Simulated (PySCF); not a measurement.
C₄H₁₂N₂Si₂.
Geometry (PBE0-D3(BJ)/def2-SVP, Å), atoms numbered from 1 in this order:
```xyz
20
C4H12N2Si2 angstrom
C      3.5693    0.6172    0.2078
N      2.3431   -0.0478    0.5380
C      1.3063    0.2177   -0.1366
C     -0.0275   -0.3844    0.1485
C     -0.8100   -0.8068   -1.1124
Si    -2.6320   -1.0220   -0.6509
N     -2.7073    0.1448    0.6446
Si    -1.1648    0.7906    1.1356
H      3.4886    1.3217   -0.6456
H      3.9374    1.1740    1.0857
H      4.3451   -0.1300   -0.0276
H      1.3330    0.9488   -0.9776
H      0.1375   -1.2504    0.8122
H     -0.7618   -0.0033   -1.8700
H     -0.3708   -1.7032   -1.5799
H     -3.5546   -0.6966   -1.7843
H     -2.9591   -2.4164   -0.2084
H     -3.5765    0.4152    1.0911
H     -0.9573    2.2200    0.7307
H     -0.9326    0.7058    2.6094
```

All values: PBE0/def2-SVPD (PySCF, non-relativistic), on one gas-phase PBE0-D3(BJ)/def2-SVP geometry that isn't relaxed in the solvent. The solvent is an IEF-PCM continuum (Bondi radii, 1.10 Å for H, scaled by 1.2), and excitations are vertical TDDFT with non-equilibrium linear response and a frozen core. Specific hydrogen bonds and non-electrostatic terms are outside this model.

Gas-phase singlets (H = HOMO, L = LUMO):

| state | E (eV) | λ (nm) | f | leading configuration |
| --- | --- | --- | --- | --- |
| S1 | 5.108 | 243 | 0.001 | H→L 90% |
| S2 | 6.102 | 203 | 0.008 | H-1→L+1 67% |
| S3 | 6.288 | 197 | 0.013 | H-1→L 80% |
| S4 | 6.489 | 191 | 0.020 | H→L+1 69% |
| S5 | 6.628 | 187 | 0.034 | H→L+2 46% |

Problem. What are the lowest 5 singlets in benzene (ε = 2.271)?

Solution. 
| state | E (eV) | λ (nm) | f | leading configuration | change by rank (eV) |
| --- | --- | --- | --- | --- | --- |
| S1 | 5.155 | 241 | 0.002 | H→L 78% | +0.047 |
| S2 | 6.116 | 203 | 0.014 | H-1→L+1 50% | +0.014 |
| S3 | 6.235 | 199 | 0.019 | H-1→L 63% | -0.053 |
| S4 | 6.576 | 189 | 0.136 | H→L+1 35% | +0.087 |
| S5 | 6.634 | 187 | 0.024 | H→L+2 38% | +0.006 |

Problem. The ground-state energy changes by -0.095 eV from gas to benzene. By how much does the total energy of gas-phase S1 change?

Solution. E(S1) = E(S0) + excitation energy, so it changes by -0.095 + 0.047 = -0.048 eV: it is lowered less than the ground state, which is what a blue shift means. This is the vertical state, with the slow part of the continuum still set for S0.

Problem. How do the frontier levels move from gas to benzene?

Solution. 
```json
{"orbital": "LUMO+2", "gas (eV)": "0.50", "solvent (eV)": "0.58", "change (eV)": "+0.08"}
{"orbital": "LUMO+1", "gas (eV)": "0.13", "solvent (eV)": "0.24", "change (eV)": "+0.11"}
{"orbital": "LUMO", "gas (eV)": "-0.15", "solvent (eV)": "-0.12", "change (eV)": "+0.03"}
{"orbital": "HOMO", "gas (eV)": "-7.14", "solvent (eV)": "-7.16", "change (eV)": "-0.02"}
{"orbital": "HOMO-1", "gas (eV)": "-7.39", "solvent (eV)": "-7.33", "change (eV)": "+0.06"}
{"orbital": "HOMO-2", "gas (eV)": "-7.74", "solvent (eV)": "-7.70", "change (eV)": "+0.04"}
{"orbital": "HOMO-3", "gas (eV)": "-8.68", "solvent (eV)": "-8.60", "change (eV)": "+0.08"}
```

The HOMO–LUMO gap goes from 6.99 to 7.03 eV.

The run took 1.9 min of wall time on Arm Neoverse N1, one thread, shared host with 64 logical CPUs at a one-minute load of 61, and the process peaked at 1.3 GiB of memory. This is the whole response run at PBE0/def2-SVPD in benzene, SCF included.
